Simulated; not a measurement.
The numbers below are computed, except where a source is named.
Pa0.25+, 90.75 electrons, occupied as [Rn] 5f1.75 6d1 7s2 (fractional occupations, a model configuration).

Code: a radial shooting solver on a logarithmic mesh with Libxc functionals. Model: Dirac Kohn-Sham, PBE, spin-unpolarised, spherical densities, finite nucleus; open shells are shared between the two j in proportion to 2j + 1; Fermi nuclear charge, rms radius 5.6995 fm.

Energy parts (Ry):
| part | energy |
|---|---|
| total | -54572.7212 |
| kinetic | 66360.4395 |
| electron-nucleus | -140385.0343 |
| Hartree | 20389.4127 |
| exchange-correlation | -937.5391 |

Orbitals (lengths in bohr, moments of r in powers of bohr):
orbital  occ.  eigenvalue (Ry)      <r>
1s1/2       2        -8278.259  0.01388
2s1/2       2        -1539.909  0.05750
2p1/2       2        -1485.788  0.04661
2p3/2       4        -1219.359  0.05670
3s1/2       2        -387.3587   0.1496
3p1/2       2        -362.4378   0.1406
3p3/2       4        -301.2356   0.1588
3d3/2       4        -261.0747   0.1370
3d5/2       6        -248.5817   0.1424
4s1/2       2        -98.07701   0.3258
4p1/2       2        -86.82483   0.3242
4p3/2       4        -70.96120   0.3605
4d3/2       4        -52.84921   0.3579
4d5/2       6        -49.92188   0.3688
4f5/2       6        -26.14500   0.3597
4f7/2       8        -25.39042   0.3651
5s1/2       2        -21.72206   0.6830
5p1/2       2        -17.38833   0.7116
5p3/2       4        -13.69761   0.7907
5d3/2       4         -7.32847   0.8908
5d5/2       6         -6.78327   0.9191
5f5/2    0.75         -0.36452    1.544
5f7/2       1         -0.31131    1.598
6s1/2       2         -3.50302    1.509
6p1/2       2         -2.25745    1.689
6p3/2       4         -1.65007    1.923
6d3/2     0.4         -0.31776    3.053
6d5/2     0.6         -0.27969    3.229
7s1/2       2         -0.40840    3.998

The highest occupied level is 6d5/2 at -3.805 eV. The electron density at the nucleus is 5.723e+06 e/bohr^3.

Timing: the run behind this took 0.34 s of wall time on one thread (processor not recorded).
